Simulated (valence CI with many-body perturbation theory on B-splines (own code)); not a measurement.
**Cm5+: magnetic and hyperfine properties of the levels**

Calculated by configuration interaction combined with many-body perturbation theory (CI+MBPT): five valence electrons over a frozen Dirac-Fock core [Rn], radial functions for each j: 7 s, 7 p, 7 d, 7 f, 4 g, 2 h, with the one-electron correlation potential Σ1 (screened to all orders), the two-electron term Σ2, the three-electron term Σ3, Breit, model QED; the open f shell's mean field enters the energy denominators; selected single and double excitations, second order for the rest, scaled by the run's own slope (own B-spline code, finite nucleus).

With an open or low-lying f shell, different configurations can be misplaced against each other by up to about 5,000 cm⁻¹. No measured levels were compared; by estimate terms of the open shell hold to a few per cent of their energy, and close levels can change places. Core correlation moves these levels by up to 4000 cm⁻¹, and in measured spectra 5 to 20 % of such shifts remained as error; rates that hang on mixing are uncertain with them. Not all symmetries were solved, so the list stops early. Among the levels kept, up to 730 cm⁻¹ of a level comes from second order outside the variational space, and about a tenth of that is noise between levels of different J, which matters for small intervals. Only levels of the ground parity were solved; by the run's estimate the other parity begins above the list, which can be wrong where configurations are misplaced.

A/g_I is the dipole constant over the nuclear g factor μ/I (μ in nuclear magnetons, uniformly magnetised nucleus), B/Q the quadrupole constant per barn. Both hold the static response of the core; the bare values leave it out. Large factors of s and p1/2 electrons are usually good to 5 to 10 %; those of open d and f shells near neutrality can be off by tens of per cent, and small factors of p3/2, d and f electrons come from cancelling terms and can be off by a factor of two or in sign, in half-filled shells by more. B is blank for J = 1/2, where it vanishes, and for nearly pure S terms. Energies count from the lowest level.

Names give the largest LS component (configuration and term), which can be under half, so a name can repeat, a term be missing and a line seem to break the LS rules; names also repeat where a configuration has a term twice. Letters in brackets count levels of one name in rising energy.

```
          Level  E (eV)       g  A/g_I (MHz)  A/g_I bare  B/Q (MHz/b)  B/Q bare
    5f⁵ ⁶H°_5/2  0.0000   0.457         1590        1380        -1160     -1030
    5f⁵ ⁶H°_7/2  0.6682   0.872          990         969         -980      -871
5f⁵ ⁶F°_5/2 [a]   1.147   1.113          766         944         -506      -436
    5f⁵ ⁶F°_3/2   1.181   0.976         1010        1150         -230      -187
    5f⁵ ⁶H°_9/2   1.223   1.065          733         818         -925      -822
    5f⁵ ⁶F°_1/2   1.233  -0.501         3350        2940                       
   5f⁵ ⁶H°_11/2   1.665   1.162          623         772         -933      -835
    5f⁵ ⁶F°_7/2   1.719   1.310          398         608         3.52     -26.8
   5f⁵ ⁶H°_13/2   2.015   1.198          594         776         -954      -872
   5f⁵ ⁶H°_15/2   2.173   1.140          691         856         -521      -530
    5f⁵ ⁶F°_9/2   2.215   1.361          328         562          427       341
5f⁵ ⁶F°_5/2 [b]   2.423   1.024          846         945         -661      -591
   5f⁵ ⁶F°_11/2   2.657   1.369          333         578          835       704
   5f⁵ ⁴M°_15/2   2.820   1.039          781         866        -36.5     -99.0
    5f⁵ ⁴F°_3/2   2.850   0.592         1440        1320        -44.2     -51.4
    5f⁵ ⁴P°_5/2   2.925   1.365          367         643         -785      -681
    5f⁵ ⁴I°_9/2   2.978   0.856          999         972         -485      -431
   5f⁵ ⁴L°_13/2   2.985   0.950          897         937         -138      -152
   5f⁵ ⁴K°_11/2   3.010   0.922          925         942         -319      -292
    5f⁵ ⁴G°_7/2   3.229   1.030          816         908         -693      -624
    5f⁵ ⁶P°_3/2   3.294   2.022         -824        -377          275       227
    5f⁵ ²P°_1/2   3.399   0.415         2300        2480
```

Time and hardware: the run behind this took 40 min (wall time) on one thread of Intel Xeon at 2.3 GHz. The host was shared with other jobs, which can slow a run.
